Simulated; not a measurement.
Reactions of `N[SiH2]N[SiH](N)Cl`.

Program: an electronic-structure code. Geometries: PBE0-D4/def2-TZVP. ΔE: electronic, gas phase. CBS: MP2 limit from def2 TZ/QZ plus the TZ coupled-cluster correction, frozen cores. This one scheme is used for every species. Elements past krypton have def2 core potentials. For In outer-core shells are correlated without core-valence functions, which leaves a few kJ/mol of doubt a bond. Each species was taken in one conformer, which may not be the lowest.

(1) Order these by ΔE at CCSD(T)/CBS, lowest first. (An estimate is asked.)
A. `N[SiH2]N[SiH](N)Cl` + `[OH][InH2]` → `N[SiH](Cl)N[SiH3]` + `[NH2][InH][OH]`
B. `N[SiH2]N[SiH](N)Cl` + `C[SiH2]O` → `C[SiH2]O[SiH2]N` + `N[SiH](N)Cl`
C. `N[SiH2]N[SiH](N)Cl` + `N[SiH3]` → `N[SiH](Cl)N[SiH3]` + `N[SiH2]N`
D. `N[SiH2]N[SiH](N)Cl` + `N[Si@H](Cl)[Si@@H](N)O` → `N[Si@@H](Cl)[Si@@H](N)Cl` + `N[SiH2]N[SiH](N)O`
E. `N[SiH2]N[SiH](N)Cl` + `CC(F)[SiH3]` → `CC(F)[SiH2]N` + `N[SiH](Cl)N[SiH3]`
F. `N[SiH2]N[SiH](N)Cl` + `O[SiH](F)[SiH3]` → `N[SiH2][SiH](O)F` + `N[SiH](Cl)N[SiH3]`
G. `N[SiH2]N[SiH](N)Cl` + `OBF` → `N[SiH2]OBF` + `N[SiH](N)Cl`

Largest T1 diagnostic: 0.017, for `[OH][InH2]`.

Answers

(1) B (-53.9 kJ/mol), G (-31.7 kJ/mol), D (-15.2 kJ/mol), C (+1.7 kJ/mol), E (+18.4 kJ/mol), F (+30.2 kJ/mol), A (+49.7 kJ/mol).

Wall times of runs on species here (5 to 15 atoms): PBE0-D4/def2-TZVP relaxation (18 runs), 4 s to 7.6 min each on 2 to 4 threads, plus one NVIDIA H100 GPU for 4 of the runs; PBE0-D4/def2-TZVP vibrational analysis (9 runs), 15 s to 5 min each on 2 to 4 threads. They ran on various AMD EPYC and Arm Neoverse processors (where recorded). Some hosts and some GPUs were shared, so the times are rough. The program was a development build.
